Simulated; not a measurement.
Consider the formal loss of a carbene: `C[CH](C)[Zn][OH]` → `[CH2]` (triplet) + `C[CH2][Zn][OH]`.

Program: an electronic-structure code. Geometries: PBE0-D4/def2-TZVP. ΔE: electronic, gas phase. CBS: MP2 limit from def2 TZ/QZ plus the TZ coupled-cluster correction, frozen cores. This one scheme is used for every species. Functionals use def2-TZVPP. Triplets are unrestricted, without spin–orbit coupling. Scalar relativity is left out up to krypton. Each species was taken in one conformer, which may not be the lowest.

(1) Is it downhill or uphill in electronic energy at CCSD(T)/CBS, and by how much? (An estimate is asked.)

(2) What do these levels give: ωB97M-V, PBE-QIDH, revPBE, r2SCANh, MP2/def2-SVP, CCSD(T)/def2-SVP? (Best estimate.)

Largest T1 diagnostic among the species: 0.015.

## Answers

(1) The program gave: Uphill: ΔE = +427.5 kJ/mol.

(2) The calculation gave: ωB97M-V 428.5, PBE-QIDH 422.7, revPBE 399.7, r2SCANh 400.2, MP2/def2-SVP 424.0, CCSD(T)/def2-SVP 414.5 kJ/mol.

From BLYP to BHLYP (50 % exact exchange), in def2-TZVPP and without D4, ΔE moves by −6.1 kJ/mol. The D4 term adds +11.7 kJ/mol with B3LYP and +6.3 kJ/mol with PBE0; it sums over pairs of atoms, weighted by their polarisabilities, and B3LYP, whose exchange is more repulsive, gets the larger term. Leaving LDA and LC-ωPBE aside and taking each functional with its dispersion term where it has one, the values, not all of them listed here, spread over 36.9 kJ/mol, from r2SCAN0-D4 to ωB97X-V. LDA lies +75.4 kJ/mol from PBE without D4.

B3LYP here is the variant with VWN-RPA as its local correlation; programs differ in this.

Wall-clock times of runs on species here (3 to 13 atoms): CCSD(T)/def2-SVP single point, 0.46 s on 2 threads; PBE0-D4/def2-TZVPP single point (3 runs), 0.5 to 6 s each on 2 to 4 threads; wB97X-V/def2-TZVPP single point (3 runs), 0.96 to 14 s each on 2 to 4 threads; PBE0-D4/def2-TZVP vibrational analysis (3 runs), 1.9 s to 5.4 min each on 2 to 4 threads. They ran on various AMD EPYC, Arm Neoverse and Intel Xeon processors. The hosts were shared with other jobs. The program was a development build.
